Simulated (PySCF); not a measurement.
## [La(ox)]+ at several levels of theory

Computed with PySCF 2.14.0 (density fitting, no spin-orbit coupling) at the geometry relaxed with PBE0:

```xyz
7
[La(ox)]+ (singlet)
La    0.0000    0.0000   -0.9132
O     1.2725    0.0000    0.7933
O    -1.2725    0.0000    0.7933
C     0.7850    0.0000    2.0685
C    -0.7850    0.0000    2.0685
O     1.4353    0.0000    3.0521
O    -1.4353    0.0000    3.0521
```

```tsv
level	basis	state	HOMO (eV)	gap (eV)	charge on La1 (e)	population of f-type functions on La1 (core shells left out)	dipole about the centre of mass (D)	largest force component (eV/Å)
PBE0	La def2-SVP with ECP46, O def2-SVP, C def2-SVP	singlet	-11.73	4.16	1.53	0.14	12.93	0.01
TPSSh	the same	singlet	-10.88	3.11	1.51	0.14	12.52	0.61
PBE0	La def2-TZVP with ECP46, O def2-TZVP, C def2-TZVP	singlet	-11.73	4.18	1.61	0.14	13.21	0.50
```

Charges are Mulliken's, which hang on the basis. The relaxation used the grid (50, 194), these runs (75, 302) or, all-electron (x2c bases, spin-free X2C Hamiltonian), (99, 590).

Task: What does BP86 with La def2-SVP with ECP46, O def2-SVP, C def2-SVP give here?

Result: state singlet, HOMO (eV) -10.40, gap (eV) 2.27, charge on La1 (e) 1.40, population of f-type functions on La1 (core shells left out) 0.14, dipole about the centre of mass (D) 11.75, largest force component (eV/Å) 1.27. Time: 8.1 s on 2 threads of Intel(R) Xeon(R) 6975P-C (Granite Rapids), on a shared host, from an already converged density.

In the first row's basis the gap widens with exact exchange: 2.3 eV for BP86 (none); 3.1 to 4.2 eV for TPSSh, PBE0 (a fixed share).
